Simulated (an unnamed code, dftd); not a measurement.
Reaction: BSiH4 (SMILES B[SiH2], doublet) → BSiH4 (SMILES [BH][SiH3], doublet)
Each species at its own B3LYP-D3(BJ)/def2-TZVP minimum (unnamed code).

Quantity: isomerisation energy (0 K, harmonic B3LYP-D3(BJ) zero-point energies), in kcal/mol. Radicals and triplets start from unrestricted determinants; spin-orbit coupling is neglected. Cores are frozen in correlated methods. Rows without X2C or -DK are non-relativistic. CBS(X,Y): correlation extrapolated as X^-3, Hartree-Fock from the larger set. A bracket is a step between two methods taken in the basis named. Functionals run without relativity, which enters their misses. Double hybrids freeze cores in their MP2 part. 'core' is core correlation in cc-pwCVTZ (1s frozen past Ne), 'X2C' scalar relativity in cc-pVTZ-DK, both at CCSD(T).

```csv
level,program,isomerisation energy (kcal/mol),difference against the last row
PBE-D3(BJ)/def2-TZVPD,unnamed code + dftd3,25.0,2.8
r2SCAN-D3(BJ)/def2-TZVPD,unnamed code + dftd3,23.1,0.9
B3LYP-D3(BJ)/def2-TZVPD,unnamed code + dftd3,23.2,1.0
PBE0/def2-TZVPD,unnamed code,23.7,1.5
r2SCANh/def2-TZVPD,unnamed code,22.8,0.6
B2PLYP-D4/def2-TZVPD,unnamed code + dftd4,22.9,0.7
B2PLYP/def2-TZVPD,unnamed code,22.9,0.7
B2GP-PLYP-D3(BJ)/def2-TZVPD,unnamed code + dftd3,22.5,0.3
"MP2/CBS(cc-pV(T+d)Z,cc-pV(Q+d)Z)",unnamed code,22.4,0.2
"CCSD/CBS(cc-pV(T+d)Z,cc-pV(Q+d)Z)",unnamed code,20.9,-1.3
CCSD(T)/cc-pV(T+d)Z,unnamed code,22.0,-0.2
CCSDT(Q)/cc-pV(D+d)Z,unnamed code,21.0,-1.2
CCSDT(Q)/cc-pV(T+d)Z,unnamed code,22.0,-0.2
"CCSD(T)/CBS(cc-pV(T+d)Z,cc-pV(Q+d)Z) + [CCSDT(Q) - CCSD(T)]/cc-pV(T+d)Z + core + X2C",unnamed code,22.2,0.0
```
